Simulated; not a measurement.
The structure below was handed to an optimiser as a first guess. SiH2(Me)2 (intended: SMILES C[SiH2]C), reference geometry (rough xTB geometry).

```xyz
11

Si     0.0520    -0.5815    -0.4936
C      1.4669     0.6009    -0.0433
C     -1.5121    -0.0993     0.4698
H      0.4346    -1.9590    -0.1522
H     -0.2157    -0.4998    -1.9371
H      1.2186     1.6306    -0.2860
H      2.3742     0.3480    -0.5839
H      1.6971     0.5617     1.0181
H     -2.3407    -0.7553     0.2205
H     -1.8206     0.9179     0.2448
H     -1.3543    -0.1642     1.5430
```
Charge 0, spin multiplicity 1.

The numbers are results of PBE/def2-TZVP, restricted, not measurements.

After 5 energy evaluations the energy has fallen by 0.97 kcal/mol and the intended bonds are there. The end point (C2v): minimum.

Final geometry:
Distances (Å): Si1–C2 1.884, Si1–C3 1.884, Si1–H4 1.500, Si1–H5 1.500, C2–H6 1.100, C2–H7 1.099, C2–H8 1.100, C3–H9 1.099, C3–H10 1.100, C3–H11 1.100; angles (°): C2–Si1–C3 111.8, C2–Si1–H4 109.4, C2–Si1–H5 109.4, C3–Si1–H4 109.4, C3–Si1–H5 109.4, H4–Si1–H5 107.3, Si1–C2–H6 111.0, Si1–C2–H7 111.0, Si1–C2–H8 111.0, H6–C2–H7 107.9, H6–C2–H8 108.0, H7–C2–H8 107.9, Si1–C3–H9 111.0, Si1–C3–H10 111.0, Si1–C3–H11 111.0, H9–C3–H10 107.9, H9–C3–H11 107.9, H10–C3–H11 108.0.

Bonds are judged by distance (1.2 times the sum of covalent radii, 1.32 for bridging hydrogen, 1.5 where pieces are held stiffly; atoms across a flat four-ring of two O, N, S or halogen bridges, and doubly bridged s-block atoms, are not joined).

The first relaxation and Hessian took roughly 2.3 core-minutes.
